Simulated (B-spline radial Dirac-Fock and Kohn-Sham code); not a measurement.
## Scattering functions of Md⁹³⁺

System: Md⁹³⁺ in the configuration [He] 2s2 2p4.

Input of the calculation (task.json; shells as n, l, electrons):

```json
{"items": [{
  "Z": 101,
  "q": 93,
  "cfg": [[1, 0, 2], [2, 0, 2], [2, 1, 4]],
  "A": 258,
  "rrms": 5.8921,
  "do": ["scatter"],
  "s": [0.0, 0.05, 0.1, 0.15, 0.2, 0.25, 0.3, 0.35, 0.4, 0.45, 0.5, 0.6, 0.7, 0.8, 0.9, 1.0, 1.1, 1.2, 1.4, 1.6, 1.8, 2.0, 2.5, 3.0, 3.5, 4.0, 5.0, 6.0],
  "pz": [0, 0.1, 0.2, 0.3, 0.4, 0.5, 0.6, 0.8, 1.0, 1.2, 1.4, 1.6, 1.8, 2.0, 2.5, 3.0, 4.0, 5.0, 7.0, 10.0, 15.0, 20.0, 30.0, 40.0, 60.0, 100.0],
  "hv_scatter": [2000, 17479.3, 20000, 50000, 100000, 200000, 500000, 1000000]
}]}
```

Run with: `python xray_run.py task.json out`

Calculated with a radial atomic solver, using Dirac-Fock orbitals of the configuration average with a finite nucleus. f₀ is the Fourier transform of the spherical electron density, S the Waller-Hartree incoherent function, and s = sin θ/λ.

```
s (Å⁻¹)     f₀      S
      0  8.000  0.000
   0.05  8.000  0.000
    0.1  7.999  0.002
   0.15  7.997  0.003
    0.2  7.995  0.006
   0.25  7.993  0.010
    0.3  7.989  0.014
   0.35  7.985  0.019
    0.4  7.981  0.025
   0.45  7.976  0.031
    0.5  7.970  0.038
    0.6  7.957  0.055
    0.7  7.942  0.075
    0.8  7.925  0.098
    0.9  7.905  0.123
      1  7.883  0.152
    1.1  7.858  0.183
    1.2  7.832  0.217
    1.4  7.773  0.293
    1.6  7.705  0.380
    1.8  7.629  0.476
      2  7.546  0.581
    2.5  7.307  0.878
      3  7.031  1.215
    3.5  6.725  1.580
      4  6.397  1.962
      5  5.706  2.734
      6  5.013  3.464
```

f₀ starts at the number of electrons, 8. The sum of ⟨r²⟩ over the electrons is 0.01609 bohr².
